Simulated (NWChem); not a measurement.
System: C3H5FO; SMILES O[C@H]1C[C@@H]1F

NWChem input:

```
start job
memory heap 200 mb stack 900 mb global 1100 mb
geometry units angstroms noautosym nocenter noautoz
  O      0.561720    -1.763383     0.149368
  C      0.106847    -0.594607    -0.428535
  C     -1.203832     0.021639     0.013459
  C      0.102904     0.614898     0.424743
  F      0.477104     1.796178    -0.122992
  H      0.061315    -2.495308    -0.227211
  H      0.385683    -0.420334    -1.477947
  H     -1.784063    -0.496207     0.781852
  H     -1.784171     0.559281    -0.740906
  H      0.430139     0.501230     1.463626
end
basis spherical
  * library def2-svp
end
dft
  xc pbe0
  iterations 150
end
cosmo
  do_cosmo_smd true
  solvent toluene
end
task dft energy
```

Excerpt of the output:

```
             Northwest Computational Chemistry Package (NWChem) 7.3.0
             --------------------------------------------------------

                             Geometry "geometry" -> ""
                             -------------------------

 Output coordinates in angstroms (scale by  1.889725989 to convert to a.u.)

  No.       Tag          Charge          X              Y              Z
 ---- ---------------- ---------- -------------- -------------- --------------
    1 O                    8.0000     0.56172000    -1.76338300     0.14936800
    2 C                    6.0000     0.10684700    -0.59460700    -0.42853500
    3 C                    6.0000    -1.20383200     0.02163900     0.01345900
    4 C                    6.0000     0.10290400     0.61489800     0.42474300
    5 F                    9.0000     0.47710400     1.79617800    -0.12299200
    6 H                    1.0000     0.06131500    -2.49530800    -0.22721100
    7 H                    1.0000     0.38568300    -0.42033400    -1.47794700
    8 H                    1.0000    -1.78406300    -0.49620700     0.78185200
    9 H                    1.0000    -1.78417100     0.55928100    -0.74090600
   10 H                    1.0000     0.43013900     0.50123000     1.46362600

 Effective nuclear repulsion energy (a.u.)     180.2799391588

                                 NWChem DFT Module
                                 -----------------

 Summary of "ao basis" -> "ao basis" (spherical)
 ------------------------------------------------------------------------------
       Tag                 Description            Shells   Functions and Types
 ---------------- ------------------------------  ------  ---------------------
 O                          def2-svp                 6       14   3s2p1d
 C                          def2-svp                 6       14   3s2p1d
 F                          def2-svp                 6       14   3s2p1d
 H                          def2-svp                 3        5   2s1p

 in cosmo_initialize ...
 calling solv_data for solv:toluene

 solvent parameters
 solvname_short: toluene
 solvname_long:  toluene
 dielec:        2.3741
 dielecinf:     2.2383
 nonaqueous SMD model solvent descriptors
 dielec:        2.3741
 sola:          0.0000
 solb:          0.1400
 solc:          0.8570
 solg:         40.2000
 solh:          0.0000
 soln:          1.4961

          ---------------
          -cosmo- solvent
          ---------------
 Cosmo: York-Karplus, doi: 10.1021/jp992097l
 dielectric constant -eps-     =   2.37
 screen = (eps-1)/(eps    )    =   0.57879
 surface charge correction     = lagrangian

   van der Waals surface
 --------------------------

 ---------- ATOMIC COORDINATES (A.U.) ------------ VDWR(ANG.) --
     1    1.06149688   -3.33231068    0.28226459     2.294
     2    0.20191155   -1.12364430   -0.80981373     1.850
     3   -2.27491262    0.04089178    0.02543382     1.850
     4    0.19446036    1.16198873    0.80264789     1.850
     5    0.90159583    3.39428425   -0.23242118     1.730
     6    0.11586855   -4.71544838   -0.42936653     1.200
     7    0.72883519   -0.79431608   -2.79291486     1.200
     8   -3.37139022   -0.93769526    1.47748604     1.200
     9   -3.37159431    1.05688784   -1.40010932     1.200
    10    0.81284485    0.94718736    2.76585209     1.200
 number of segments per atom =        128
 number of   points per atom =        128
 atom (   nspa,  nppa )
 ----------------------
    1 (     95,     0 )       0
    2 (     14,     0 )       0
    3 (     54,     0 )       0
    4 (     27,     0 )       0
    5 (     87,     0 )       0
    6 (      0,     0 )       0
    7 (     50,     0 )       0
    8 (     54,     0 )       0
    9 (     56,     0 )       0
   10 (     49,     0 )       0
 number of -cosmo- surface points =      486
 molecular surface =    117.198 angstrom**2
 molecular volume  =     99.001 angstrom**3
 -lineq- algorithm             =   0
 -bem- low  level              =   3
 -bem- from -octahedral-
 gaussian surface charge width =   4.50000
 degree of switching           =   1.00000
 switching function tolerance  =   0.00010
 atomic radii =
 --------------
    1  8.000  2.294
    2  6.000  1.850
    3  6.000  1.850
    4  6.000  1.850
    5  9.000  1.730
    6  1.000  1.200
    7  1.000  1.200
    8  1.000  1.200
    9  1.000  1.200
   10  1.000  1.200
 ...... end of -cosmo- initialization ......

 nat:                    10
 ixmem:                  5529
 calling mnsol_interface()
 G(SMD-CDS) energy (kcal/mol)  =    -1.908
 SMD-CDS SASA (angstrom**2)    =   128.843

            General Information
            -------------------
          SCF calculation type: DFT
          Wavefunction type:  closed shell.
          No. of atoms     :    10
          No. of electrons :    40
           Alpha electrons :    20
            Beta electrons :    20
          Charge           :     0
          Spin multiplicity:     1
          Use of symmetry is: off; symmetry adaption is: off
          Maximum number of iterations: 150
          AO basis - number of functions:    95
                     number of shells:    45
          Convergence on energy requested:  1.00D-06
          Convergence on density requested:  1.00D-05
          Convergence on gradient requested:  5.00D-04

              XC Information
              --------------
                         PBE0 Method XC Functional
                     Hartree-Fock (Exact) Exchange  0.250
          PerdewBurkeErnzerhof Exchange Functional  0.750
            Perdew 1991 LDA Correlation Functional  1.000 local
           PerdewBurkeErnz. Correlation Functional  1.000 non-local

             Grid Information
             ----------------
          Grid used for XC integration:  medium
          Radial quadrature: Mura-Knowles
          Angular quadrature: Lebedev.
          Tag              B.-S. Rad. Rad. Pts. Rad. Cut. Ang. Pts.
          ---              ---------- --------- --------- ---------
          O                   0.60       49          10.0       434
          C                   0.70       49          10.0       434
          F                   0.50       49          11.0       434
          H                   0.35       45          10.0       434
          Grid pruning is: on
          Number of quadrature shells:   470
          Spatial weights used:  Erf1

      Superposition of Atomic Density Guess
      -------------------------------------

 Sum of atomic energies:        -289.35449186

      Non-variational initial energy
      ------------------------------

 Total energy =    -292.164509
 1-e energy   =    -753.605626
 2-e energy   =     281.161178
 HOMO         =      -0.303841
 LUMO         =       0.093143

   convergence    iter        energy       DeltaE   RMS-Dens  Diis-err
 ---------------- ----- ----------------- --------- --------- ---------
     COSMO gas phase
 d= 0,ls=0.0,diis     1   -291.7325855240 -4.72D+02  1.48D-02  6.92D-01
 d= 0,ls=0.0,diis     2   -291.7368571000 -4.27D-03  7.73D-03  8.16D-01
 d= 0,ls=0.0,diis     3   -291.8089894862 -7.21D-02  1.16D-03  3.04D-02
 d= 0,ls=0.0,diis     4   -291.8115147541 -2.53D-03  3.86D-04  1.29D-03
 d= 0,ls=0.0,diis     5   -291.8116226095 -1.08D-04  1.27D-04  2.04D-04
  Resetting Diis
 d= 0,ls=0.0,diis     6   -291.8116469808 -2.44D-05  1.13D-05  9.93D-07
 d= 0,ls=0.0,diis     7   -291.8116470924 -1.12D-07  5.80D-06  1.06D-07

   convergence    iter        energy       DeltaE   RMS-Dens  Diis-err
 ---------------- ----- ----------------- --------- --------- ---------
     COSMO solvation phase
 d= 0,ls=0.0,diis     1   -291.8186933549 -7.05D-03  9.11D-04  8.18D-04
 d= 0,ls=0.0,diis     2   -291.8188648038 -1.71D-04  2.20D-04  3.70D-04
 d= 0,ls=0.0,diis     3   -291.8188939344 -2.91D-05  6.47D-05  6.80D-05
 d= 0,ls=0.0,diis     4   -291.8188993937 -5.46D-06  1.84D-05  4.43D-06
 d= 0,ls=0.0,diis     5   -291.8188998019 -4.08D-07  5.48D-06  3.77D-07

         Total DFT energy =     -291.818899801889
      One electron energy =     -757.365479169315
           Coulomb energy =      322.180587215891
    Exchange-Corr. energy =      -36.902363838995
 Nuclear repulsion energy =      180.279939158785

             COSMO energy =       -0.011583168254

 Numeric. integr. density =       39.999993487080

                                COSMO-SMD solvation results
                                ---------------------------

             internal energy in gas <Psi(g)|H|Psi(g)> =      -291.811647092375
         internal energy in solvent <Psi(s)|H|Psi(s)> =      -291.811423667056
                               delta internal energy  =         0.000223425319 (    0.14 kcal/mol)
   total free energy in solvent <Psi(s)|H+V/2|Psi(s)> =      -291.815858958329
 polarization energy contribution <Psi(s)|V/2|Psi(s)> =        -0.004435291273 (   -2.78 kcal/mol)
    total free energy in solvent including G(SMD-CDS) =      -291.818899801889
                       G(SMD-CDS) energy contribution =        -0.003040843560 (   -1.91 kcal/mol)
     1 M fixed-concentration free energy of solvation =        -0.007252709514 (   -4.55 kcal/mol)

                       DFT Final Molecular Orbital Analysis
                       ------------------------------------

 Vector   18  Occ=2.000000D+00  E=-3.465071D-01
              MO Center=  1.4D-01, -4.9D-01,  1.2D-01, r^2= 3.0D+00
   Bfn.  Coefficient  Atom+Function         Bfn.  Coefficient  Atom+Function
  ----- ------------  ---------------      ----- ------------  ---------------
     6      0.410953   1 O  pz                9      0.287909   1 O  pz
    60      0.258106   5 F  px               17      0.253938   2 C  s
    46      0.203294   4 C  px               63     -0.188100   5 F  px
    33     -0.178688   3 C  py               31     -0.169206   3 C  s
    91      0.151376  10 H  s                45     -0.143109   4 C  s

 Vector   19  Occ=2.000000D+00  E=-2.901174D-01
              MO Center=  4.7D-02,  7.6D-02,  6.9D-03, r^2= 2.4D+00
   Bfn.  Coefficient  Atom+Function         Bfn.  Coefficient  Atom+Function
  ----- ------------  ---------------      ----- ------------  ---------------
    46     -0.280838   4 C  px               31      0.257029   3 C  s
    60     -0.219173   5 F  px               20     -0.216107   2 C  pz
    18     -0.212934   2 C  px               35      0.206164   3 C  px
    32      0.204116   3 C  px               47      0.197587   4 C  py
     3      0.185765   1 O  s                19     -0.181458   2 C  py

 Vector   20  Occ=2.000000D+00  E=-2.788515D-01
              MO Center= -5.2D-02, -7.4D-01, -4.2D-02, r^2= 2.5D+00
   Bfn.  Coefficient  Atom+Function         Bfn.  Coefficient  Atom+Function
  ----- ------------  ---------------      ----- ------------  ---------------
     4      0.370282   1 O  px                7      0.292540   1 O  px
    33     -0.284409   3 C  py               18     -0.250470   2 C  px
     6     -0.233517   1 O  pz               34     -0.189695   3 C  pz
     9     -0.180990   1 O  pz               76     -0.162685   7 H  s
    36     -0.154629   3 C  py               37     -0.151302   3 C  pz

 Vector   21  Occ=0.000000D+00  E= 6.938742D-02
              MO Center= -1.6D-01, -9.7D-01, -4.1D-01, r^2= 5.5D+00
   Bfn.  Coefficient  Atom+Function         Bfn.  Coefficient  Atom+Function
  ----- ------------  ---------------      ----- ------------  ---------------
    17      1.026228   2 C  s                77     -0.855255   7 H  s
    72     -0.813023   6 H  s                45     -0.670737   4 C  s
    87     -0.621812   9 H  s                 3      0.602587   1 O  s
    92      0.561444  10 H  s                50      0.388662   4 C  py
    22      0.364303   2 C  py               82      0.327582   8 H  s

 Vector   22  Occ=0.000000D+00  E= 9.256319D-02
              MO Center= -5.2D-01, -1.2D+00,  5.6D-01, r^2= 5.6D+00
   Bfn.  Coefficient  Atom+Function         Bfn.  Coefficient  Atom+Function
  ----- ------------  ---------------      ----- ------------  ---------------
    82      1.106215   8 H  s                92      0.924208  10 H  s
    72      0.910132   6 H  s                45     -0.587408   4 C  s
    31     -0.565535   3 C  s                 3     -0.443654   1 O  s
    37     -0.401781   3 C  pz               51     -0.349291   4 C  pz
    77     -0.291065   7 H  s                 8      0.276296   1 O  py

 Vector   23  Occ=0.000000D+00  E= 1.088001D-01
              MO Center= -1.1D+00, -2.1D-01, -4.3D-01, r^2= 5.8D+00
   Bfn.  Coefficient  Atom+Function         Bfn.  Coefficient  Atom+Function
  ----- ------------  ---------------      ----- ------------  ---------------
    31      2.001147   3 C  s                87     -1.409215   9 H  s
    82     -0.982714   8 H  s                77     -0.767142   7 H  s
    72      0.549960   6 H  s                92     -0.493648  10 H  s
    35     -0.398280   3 C  px                3     -0.372493   1 O  s
    17      0.342177   2 C  s                23     -0.326591   2 C  pz

     Multipole analysis of the density
     ---------------------------------

     L   x y z        total         alpha         beta         nuclear
     -   - - -        -----         -----         ----         -------
     0   0 0 0     -0.000000    -20.000000    -20.000000     40.000000

     1   1 0 0     -0.688970     -0.469314     -0.469314      0.249657
     1   0 1 0     -0.717873     -0.319989     -0.319989     -0.077895
     1   0 0 1     -0.200682     -0.048782     -0.048782     -0.103119

     2   2 0 0    -22.024172    -46.908190    -46.908190     71.792207
     2   1 1 0      1.148388      1.612462      1.612462     -2.076536
     2   1 0 1     -0.054549     -0.038081     -0.038081      0.021613
     2   0 2 0    -21.491414   -127.731449   -127.731449    233.971484
     2   0 1 1      1.592537      0.578905      0.578905      0.434727
     2   0 0 2    -20.071662    -24.388648    -24.388648     28.705633
```

Level: PBE0/def2-SVP, SMD on the gas-phase geometry. Coordinates come from a PBE0/def2-SVP optimisation. Solvent: toluene.
